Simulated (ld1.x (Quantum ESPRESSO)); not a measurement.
# PBEsol ultrasoft dataset for Mo (Z = 42), scalar-relativistic all-electron reference.

Input for ld1.x (Quantum ESPRESSO) 7.5:

```
&input
   title='Mo', zed=42., rel=1, dft='PBESOL', iswitch=3,
   config='[Kr] 4d5.5 5s0.5 5p0',
   nld=3, rlderiv=3.90, eminld=-5.0, emaxld=5.0, deld=0.02
 /
 &inputp
   pseudotype=3, tm=.true., lloc=-2, rcloc=1.50,
   nlcc=.true., new_core_ps=.true., rcore=1.55,
   file_pseudopw='Mo.UPF', file_wfcaegen='ae.wfc', file_wfcncgen='nc.wfc', file_beta='beta', file_chi='chi', file_wfcusgen='us.wfc'
 /
6
5S  1  0   0.50   0.00  3.25  3.60  0.0
5S  1  0   0.00   1.30  3.25  3.60  0.0
4P  2  1   6.00   0.00  1.90  2.45  0.0
5P  3  1   0.00   0.00  1.90  2.45  0.0
4D  3  2   5.50   0.00  1.40  1.60  0.0
4D  3  2   0.00   0.20  1.40  1.60  0.0
 &test
   configts(1)='4p6 4d5.5 5s0.5 5p0'
 /
```

Command:

```bash
ld1.x < Mo.in > Mo.out
```

Output (shortened: banner, matrices, multipoles, cross overlaps and the repeated all-electron block are left out):

```
Program LD1 v.7.5
     --------------------------- All-electron run ----------------------------

     Mo
     scalar relativistic calculation

     atomic number is 42.00
     dft =PBESOL   lsd =0 sic =0 latt =0  beta=0.20 tr2=1.0E-14
     Exchange-correlation= PBESOL
                           (   1   4  10   8   0   0   0)
     mesh =1229 r(mesh) = 100.71859 a.u. xmin = -7.00 dx = 0.01250
     1 Ry =  13.60569312 eV, c = 137.03599908

     n l     nl                  e(Ry)          e(Ha)          e(eV)
     1 0     1S 1( 2.00)     -1455.9435      -727.9718    -19809.1210
     2 0     2S 1( 2.00)      -205.5631      -102.7816     -2796.8290
     2 1     2P 1( 6.00)      -183.7979       -91.8990     -2500.6980
     3 0     3S 1( 2.00)       -34.8952       -17.4476      -474.7740
     3 1     3P 1( 6.00)       -27.7640       -13.8820      -377.7491
     4 0     4S 1( 2.00)        -4.6410        -2.3205       -63.1442
     4 1     4P 1( 6.00)        -2.7455        -1.3727       -37.3540
     3 2     3D 1(10.00)       -16.1520        -8.0760      -219.7591
     4 2     4D 1( 5.50)        -0.2190        -0.1095        -2.9792
     5 0     5S 1( 0.50)        -0.2769        -0.1384        -3.7672
     5 1     5P 1( 0.00)        -0.0616        -0.0308        -0.8381

     final scf error:  1.3E-15 reached in  31 iterations

     Etot =   -8092.856346 Ry,   -4046.428173 Ha, -110108.919931 eV

     Ekin =    8343.737252 Ry,    4171.868626 Ha,  113522.328546 eV
     Encl =  -19512.123770 Ry,   -9756.061885 Ha, -265475.968187 eV
     Eh   =    3318.142413 Ry,    1659.071207 Ha,   45145.627416 eV
     Exc  =    -242.612242 Ry,    -121.306121 Ha,   -3300.907706 eV

     normalization and overlap integrals

     s(1S/1S) =  1.000000  <r> =   0.0352  <r2> =    0.0017  r(max) =   0.0229
     s(2S/2S) =  1.000000  <r> =   0.1538  <r2> =    0.0279  r(max) =   0.1303
     s(2P/2P) =  1.000000  <r> =   0.1340  <r2> =    0.0219  r(max) =   0.1041
     s(3S/3S) =  1.000000  <r> =   0.4292  <r2> =    0.2110  r(max) =   0.3819
     s(3P/3P) =  1.000000  <r> =   0.4308  <r2> =    0.2161  r(max) =   0.3771
     s(4S/4S) =  1.000000  <r> =   1.1087  <r2> =    1.3951  r(max) =   0.9874
     s(4P/4P) =  1.000000  <r> =   1.2412  <r2> =    1.7715  r(max) =   1.0777
     s(3D/3D) =  1.000000  <r> =   0.4154  <r2> =    0.2076  r(max) =   0.3206
     s(4D/4D) =  1.000000  <r> =   2.0775  <r2> =    5.5520  r(max) =   1.4012
     s(5S/5S) =  1.000000  <r> =   3.6504  <r2> =   15.4047  r(max) =   2.9663
     s(5P/5P) =  1.000000  <r> =   5.6288  <r2> =   37.9942  r(max) =   4.2094

     ------------------------ End of All-electron run ------------------------

     --------------------- Generating US pseudopotential ---------------------

      Generating local potential from pseudized AE potential:
      Matching radius rcloc =   1.5000
      Enforcing V''(0)=0 (lloc=-2)

      Local pseudo, rcloc= 1.510 Estimated cut-off energy=    13.94 Ry

      Computing core charge for nlcc:

       r > 1.57 : true rho core
      Core charge pseudized with two Bessel functions
      Integrated core pseudo-charge :   3.07

      Wfc   5S  rcut= 3.278  Using Troullier-Martins method
      Wfc-us  5S rcutus= 3.623  Estimated cut-off energy=     3.59 Ry

      Wfc   5S  rcut= 3.278  Using Troullier-Martins method
      Wfc-us  5S rcutus= 3.623  Estimated cut-off energy=     7.92 Ry

      Wfc   4P  rcut= 1.891  Using Troullier-Martins method
      Wfc-us  4P rcutus= 2.429  Estimated cut-off energy=    14.92 Ry

      Wfc   5P  rcut= 1.891  Using Troullier-Martins method
      Wfc-us  5P rcutus= 2.429  Estimated cut-off energy=    28.04 Ry

      Wfc   4D  rcut= 1.401  Using Troullier-Martins method
      Wfc-us  4D rcutus= 1.588  Estimated cut-off energy=    44.48 Ry

      Wfc   4D  rcut= 1.401  Using Troullier-Martins method
      Wfc-us  4D rcutus= 1.588  Estimated cut-off energy=    45.46 Ry

     ------------------- End of pseudopotential generation -------------------

     Computing logarithmic derivative in   3.88103
     Computing logarithmic derivative in   3.88103
     Computing the partial wave expansion
     R is outside the sphere for l=    0 j= 0.00
     R is outside the sphere for l=    0 j= 0.00
     R is outside the sphere for l=    1 j= 0.00
     R is outside the sphere for l=    1 j= 0.00
     R is outside the sphere for l=    2 j= 0.00
     R is outside the sphere for l=    2 j= 0.00

     ---------------------- Testing the pseudopotential ----------------------

     Mo
     scalar relativistic calculation

     atomic number is 42.00   valence charge is 12.00
     dft =PBESOL   lsd =0 sic =0 latt =0  beta=0.20 tr2=1.0E-14
     mesh =1229 r(mesh) = 100.71859 xmin = -7.00 dx = 0.01250

     n l     nl             e AE (Ry)        e PS (Ry)    De AE-PS (Ry)
     2 1     4P   1( 6.00)       -2.74547       -2.74547       -0.00000
     3 2     4D   1( 5.50)       -0.21897       -0.21896       -0.00000
     1 0     5S   1( 0.50)       -0.27688       -0.27688        0.00000
     3 1     5P   1( 0.00)       -0.06160       -0.03576       -0.02584  !

     eps = 4.2E-16  iter =  4

     Etot =   -8092.856346 Ry,   -4046.428173 Ha, -110108.919931 eV
     Etotps =   -97.488815 Ry,     -48.744407 Ha,   -1326.402896 eV

     Ekin =      26.727104 Ry,      13.363552 Ha,     363.640770 eV
     Encl =    -196.415592 Ry,     -98.207796 Ha,   -2672.370275 eV
     Ehrt =      79.066778 Ry,      39.533389 Ha,    1075.758321 eV
     Ecxc =     -17.339779 Ry,      -8.669889 Ha,    -235.919707 eV
     (Ecc =      -3.292477 Ry,      -1.646238 Ha,     -44.796430 eV)
     Epseu=      10.472674 Ry,       5.236337 Ha,     142.487995 eV

     ---------------------- End of pseudopotential test ----------------------
```

The ghost test of this file was not conclusive. Its overlap operator is not positive definite in a basis up to 400 Ry (lowest eigenvalue s -0.30, p -1.07), so the file is unfit for use: the generalised eigenproblem breaks down once the basis is large enough, and its test numbers describe a broken file.

Generation and configuration tests took about 5.2 s on one core of a shared server CPU.

Transferability test of the new file with ld1.x, input:

```
&input
   title='Mo', zed=42., rel=1, dft='PBESOL', iswitch=2,
   config='[Kr] 4d5.5 5s0.5 5p0'
 /
 &test
   file_pseudo='Mo.UPF', nconf=8,
   configts(1)='4p6 4d5.5 5s0.5 5p0',
   configts(2)='4p6 4d5 5s1 5p0',
   configts(3)='4p6 4d5 5s0 5p0',
   configts(4)='4p6 4d4 5s0 5p0',
   configts(5)='4p6 4d3 5s0 5p0',
   configts(6)='4p6 4d2 5s0 5p0',
   configts(7)='4p6 4d4 5s2 5p0',
   configts(8)='4p6 4d6 5s0 5p0'
 /
```

```bash
ld1.x < Mo.test.in > Mo.test.out
```

Pseudopotential blocks of its output, shortened (energy terms left out; the distinct warnings before each block abridged to one line each):

```
     ---------------------- Testing the pseudopotential ----------------------

     n l     nl             e AE (Ry)        e PS (Ry)    De AE-PS (Ry)
     2 1     4P   1( 6.00)       -2.74547       -2.74547       -0.00000
     3 2     4D   1( 5.50)       -0.21897       -0.21896       -0.00000
     1 0     5S   1( 0.50)       -0.27688       -0.27688        0.00000
     3 1     5P   1( 0.00)       -0.06160       -0.03576       -0.02584  !

     eps = 4.7E-15  iter =  4

     Etot =   -8092.856346 Ry,   -4046.428173 Ha, -110108.919931 eV
     Etotps =   -97.488814 Ry,     -48.744407 Ha,   -1326.402889 eV

     ---------------------- End of pseudopotential test ----------------------

          ---------------------- Testing the pseudopotential ----------------------

     n l     nl             e AE (Ry)        e PS (Ry)    De AE-PS (Ry)
     2 1     4P   1( 6.00)       -2.82644       -2.83289        0.00645  !
     3 2     4D   1( 5.00)       -0.27701       -0.27895        0.00194
     1 0     5S   1( 1.00)       -0.30272       -0.30168       -0.00103
     3 1     5P   1( 0.00)       -0.07430       -0.04387       -0.03044  !

     eps = 5.7E-15  iter = 20

     Etot =   -8092.877416 Ry,   -4046.438708 Ha, -110109.206599 eV
     Etotps =   -97.509279 Ry,     -48.754639 Ha,   -1326.681320 eV
     dEtot_ae =      -0.021070 Ry
     dEtot_ps =      -0.020464 Ry,   Delta E=      -0.000605 Ry

     ---------------------- End of pseudopotential test ----------------------

          ---------------------- Testing the pseudopotential ----------------------

     n l     nl             e AE (Ry)        e PS (Ry)    De AE-PS (Ry)
     2 1     4P   1( 6.00)       -3.32554       -3.32437       -0.00116
     3 2     4D   1( 5.00)       -0.76543       -0.76549        0.00006
     1 0     5S   1( 0.00)       -0.72019       -0.71891       -0.00128
     3 1     5P   1( 0.00)       -0.42719       -0.36631       -0.06088  !

     eps = 8.0E-17  iter = 12

     Etot =   -8092.369957 Ry,   -4046.184978 Ha, -110102.302270 eV
     Etotps =   -97.002230 Ry,     -48.501115 Ha,   -1319.782579 eV
     dEtot_ae =       0.486389 Ry
     dEtot_ps =       0.486584 Ry,   Delta E=      -0.000195 Ry

     ---------------------- End of pseudopotential test ----------------------

          ---------------------- Testing the pseudopotential ----------------------

     n l     nl             e AE (Ry)        e PS (Ry)    De AE-PS (Ry)
     2 1     4P   1( 6.00)       -4.16755       -4.18169        0.01414  !
     3 2     4D   1( 4.00)       -1.52975       -1.53755        0.00780  !
     1 0     5S   1( 0.00)       -1.29448       -1.28555       -0.00894  !
     3 1     5P   1( 0.00)       -0.92164       -0.83031       -0.09133  !

     eps = 2.6E-15  iter =  9

     Etot =   -8091.234030 Ry,   -4045.617015 Ha, -110086.847205 eV
     Etotps =   -95.863361 Ry,     -47.931680 Ha,   -1304.287471 eV
     dEtot_ae =       1.622315 Ry
     dEtot_ps =       1.625453 Ry,   Delta E=      -0.003138 Ry

     ---------------------- End of pseudopotential test ----------------------

          BEWARE! Errors in PS-KS equations
     Warning: n=1, l=0 expected 0 nodes, found 4
     Warning: n=2, l=1 expected 0 nodes, found 1
     Warning: n=3, l=1 expected 1 nodes, found 3
     ---------------------- Testing the pseudopotential ----------------------

     n l     nl             e AE (Ry)        e PS (Ry)    De AE-PS (Ry)
     2 1     4P   1( 6.00)       -5.14281       -5.14281        0.00000
     3 2     4D   1( 3.00)       -2.41670       -0.73631       -1.68039  !
     1 0     5S   1( 0.00)       -1.95093       -1.95093        0.00000
     3 1     5P   1( 0.00)       -1.50442       -1.50442        0.00000

     eps = 2.1E-28  iter =  7

     Etot =   -8089.269817 Ry,   -4044.634908 Ha, -110060.122714 eV
     Etotps =   -36.358240 Ry,     -18.179120 Ha,    -494.679050 eV
     dEtot_ae =       3.586529 Ry
     dEtot_ps =      61.130575 Ry,   Delta E=     -57.544045 Ry

     ---------------------- End of pseudopotential test ----------------------

          ---------------------- Testing the pseudopotential ----------------------

     n l     nl             e AE (Ry)        e PS (Ry)    De AE-PS (Ry)
     2 1     4P   1( 6.00)       -6.21958       -6.31468        0.09510  !
     3 2     4D   1( 2.00)       -3.40098       -3.47213        0.07115  !
     1 0     5S   1( 0.00)       -2.67504       -2.54278       -0.13226  !
     3 1     5P   1( 0.00)       -2.15994       -2.20364        0.04370  !

     eps = 6.1E-15  iter = 31

     Etot =   -8086.368485 Ry,   -4043.184242 Ha, -110020.648084 eV
     Etotps =   -90.930861 Ry,     -45.465430 Ha,   -1237.177388 eV
     dEtot_ae =       6.487861 Ry
     dEtot_ps =       6.557953 Ry,   Delta E=      -0.070092 Ry

     ---------------------- End of pseudopotential test ----------------------

          BEWARE! Errors in PS-KS equations
     ---------------------- Testing the pseudopotential ----------------------

     n l     nl             e AE (Ry)        e PS (Ry)    De AE-PS (Ry)
     2 1     4P   1( 6.00)       -3.01742       -3.01742        0.00000
     3 2     4D   1( 4.00)       -0.41622       -0.13816       -0.27806  !
     1 0     5S   1( 2.00)       -0.36115       -0.37283        0.01167  !
     3 1     5P   1( 0.00)       -0.10402       -0.10402        0.00000

     eps = 2.0E-27  iter =  7

     Etot =   -8092.864372 Ry,   -4046.432186 Ha, -110109.029129 eV
     Etotps =   -22.695276 Ry,     -11.347638 Ha,    -308.784962 eV
     dEtot_ae =      -0.008026 Ry
     dEtot_ps =      74.793538 Ry,   Delta E=     -74.801564 Ry

     ---------------------- End of pseudopotential test ----------------------

          ---------------------- Testing the pseudopotential ----------------------

     n l     nl             e AE (Ry)        e PS (Ry)    De AE-PS (Ry)
     2 1     4P   1( 6.00)       -2.67559       -2.67174       -0.00385
     3 2     4D   1( 6.00)       -0.16973       -0.16969       -0.00004
     1 0     5S   1( 0.00)       -0.25437       -0.25587        0.00151
     3 1     5P   1( 0.00)       -0.05126       -0.02993       -0.02133  !

     eps = 6.4E-15  iter =  9

     Etot =   -8092.820546 Ry,   -4046.410273 Ha, -110108.432848 eV
     Etotps =   -97.452518 Ry,     -48.726259 Ha,   -1325.909057 eV
     dEtot_ae =       0.035800 Ry
     dEtot_ps =       0.036296 Ry,   Delta E=      -0.000496 Ry

     ---------------------- End of pseudopotential test ----------------------
```
